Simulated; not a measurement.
The structure below was handed to an optimiser as a first guess. Hf2O4, start arrangement: pentagonal pyramid, atoms in the order O-Hf-O-O-O-Hf.

```xyz
6

O      1.9228     0.0000    -0.1997
Hf     0.5942     1.8287    -0.1997
O     -1.5556     1.1302    -0.1997
O     -1.5556    -1.1302    -0.1997
O      0.5942    -1.8287    -0.1997
Hf     0.0000     0.0000     0.9984
```
Charge 0, spin multiplicity 1.

Question: Describe the outcome of relaxing it with PBE0-D3(BJ)/def2-TZVP with def2 ECPs, restricted as run.

Answer: After 18 energy evaluations the energy has fallen by 1247.3 kJ/mol and the atoms rearrange to a network that is three-dimensional, 7 bonds (1 Hf with 2 neighbours, 1 Hf with 4 neighbours, 4 O with 2 neighbours). Against the start: No bond is broken; Hf2–Hf6 lengthens (2.27 → 2.93 Å) but is not counted as a bond at either end. Newly counted as bonds: O4–O5 (2.26 → 1.48 Å). The end point (C2v): minimum.

Final geometry:
```xyz
6

O      1.4876     0.7111    -0.4955
Hf     0.7414     2.4159    -0.1040
O     -0.8222     1.4594     0.4022
O     -0.8987    -2.0543    -0.6046
O     -0.3903    -2.1504     0.7852
Hf    -0.1177    -0.3816     0.0165
```

Another start of this set ends 318.4 kJ/mol lower at this level (three-dimensional, 6 bonds (2 Hf with 3 neighbours, 2 O with 1 neighbour, 2 O with 2 neighbours); C2v). Spin–orbit coupling is left out, which matters for heavy atoms. The multiplicity was held at 1; other spin states were not compared, and one may lie lower. Bonds are judged by distance (1.2 times the sum of covalent radii, 1.32 for bridging hydrogen, 1.5 where pieces are held stiffly; atoms across a flat four-ring of two O, N, S or halogen bridges, and doubly bridged s-block atoms, are not joined).

The first relaxation and Hessian took about 11 core-minutes (a rough figure).
